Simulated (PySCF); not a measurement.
A series of related compounds: SMILES c1ccc(-c2cocp2)cc1, C$_{9}$H$_{7}$OP; `O=C(OC)c1cocp1`, C$_{5}$H$_{5}$O$_{3}$P; `Fc1cocp1`, C$_{3}$H$_{2}$FOP; SMILES CCc1cocp1, C$_{5}$H$_{7}$OP; `InChI=1S/C6H7O2P/c1-4(7)6-5(2)8-3-9-6/h3H,1-2H3`; SMILES CN(C)c1cocp1, C$_{5}$H$_{8}$NOP; SMILES O1C=PC(C(C)=O)=C1F, C$_{5}$H$_{4}$FO$_{2}$P; `COc1cocp1`, C$_{4}$H$_{5}$O$_{2}$P; `CC(=O)c1cocp1`, C$_{5}$H$_{5}$O$_{2}$P; SMILES COC(=O)c1ocpc1C(C)=O, C$_{7}$H$_{7}$O$_{4}$P; SMILES CC(=O)c1pcoc1C#N, C$_{6}$H$_{4}$NO$_{2}$P.

PySCF 2.14.0 with density-fitted response routines calculation with NMR shieldings at PBE0/pcSseg-1/GIAO and geometry from GFN2-xTB; isolated molecule, non-relativistic Hamiltonian, one computed conformer, fast rotation and ring inversion assumed for equivalent nuclei.

References, each an isolated molecule treated in the same way: $^{31}$P (318.38 ppm) vs H3PO4.

Problem. How does the $^{31}$P shift change along the series?

Solution. 
```tsv
compound	change	δ (ppm)	HOMO–LUMO gap (eV)
c1ccc(-c2cocp2)cc1	COCH3 replaced by Ph	127.9	5.58
COC(=O)c1cocp1	COCH3 replaced by COOCH3	141.7	5.99
Fc1cocp1	COCH3 replaced by F	96.0	6.07
CCc1cocp1	COCH3 replaced by C2H5	132.8	6.04
CC(=O)c1pcoc1C	H replaced by CH3	144.0	5.59
CN(C)c1cocp1	COCH3 replaced by NMe2	100.1	5.09
CC(=O)c1pcoc1F	H replaced by F	161.0	5.77
COc1cocp1	COCH3 replaced by OCH3	88.6	5.66
CC(=O)c1cocp1	base	134.6	5.76
COC(=O)c1ocpc1C(C)=O	H replaced by COOCH3	141.5	5.56
CC(=O)c1pcoc1C#N	H replaced by CN	153.8	5.15
```

Timing: 11 timed runs behind this (PBE0/pcSseg-1 NMR shielding; inputs of 8 to 19 atoms) took 19 s to 3.8 min of wall time each (median 33 s), on one thread of various Arm Neoverse processors (where recorded). Some hosts were shared, so the times are rough.
